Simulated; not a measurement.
One change: `SCBCl` becomes `ClB[CH2][SnH3]`.

PBE0-D4/def2-TZVP geometries, multiplicity 1. Each molecule was computed in one conformer, which needn't be the lowest.

Elements past krypton have def2 core potentials.

```
                                        property  `SCBCl`
              HOMO energy (PBE0/def2-TZVPP) / eV    -6.98
         HOMO–LUMO gap (ωB97M-V/def2-TZVPP) / eV     9.67
               LUMO energy (PBE/def2-TZVPP) / eV    -2.60
size of the dipole moment (B3LYP/def2-TZVPP) / D     1.37
             HOMO energy (B3LYP/def2-TZVPP) / eV    -6.73
            HOMO–LUMO gap (PBE0/def2-TZVPP) / eV     5.39
```

What does the change do to each property? (Best estimate.)

The program gave:
| property | `ClB[CH2][SnH3]` | shift |
| --- | --- | --- |
| HOMO energy (PBE0/def2-TZVPP) / eV | -8.22 | -1.24 |
| HOMO–LUMO gap (ωB97M-V/def2-TZVPP) / eV | 11.04 | 1.37 |
| LUMO energy (PBE/def2-TZVPP) / eV | -2.12 | 0.48 |
| size of the dipole moment (B3LYP/def2-TZVPP) / D | 1.82 | 0.45 |
| HOMO energy (B3LYP/def2-TZVPP) / eV | -7.99 | -1.26 |
| HOMO–LUMO gap (PBE0/def2-TZVPP) / eV | 7.00 | 1.61 |

With PBE0 the HOMO falls by 1.24 eV and the LUMO rises by 0.38 eV, so the gap widens by about 1.62 eV. PBE moves the HOMO by -1.22 eV and ωB97M-V by -1.17 eV. Dipoles are sizes alone; their direction can turn.

B3LYP here is the variant with VWN-RPA as its local correlation; programs differ in this.

Positive LUMOs are unbound, so they and the gaps depend on the basis.

Wall-clock times of runs on species here (8 to 10 atoms): PBE0-D4/def2-TZVPP single point (2 runs), 2.9 to 5 s each on 2 to 4 threads; B97M-V/def2-TZVPP single point, 11 s on 2 threads; PBE0-D4/def2-TZVP relaxation (2 runs), 63 s to 2 min each on 2 to 4 threads; PBE0-D4/def2-TZVP vibrational analysis, 2.8 min on 2 threads. They ran on Arm Neoverse V1 or Intel Xeon Platinum 8259CL. The hosts were shared, and the program was a development build.
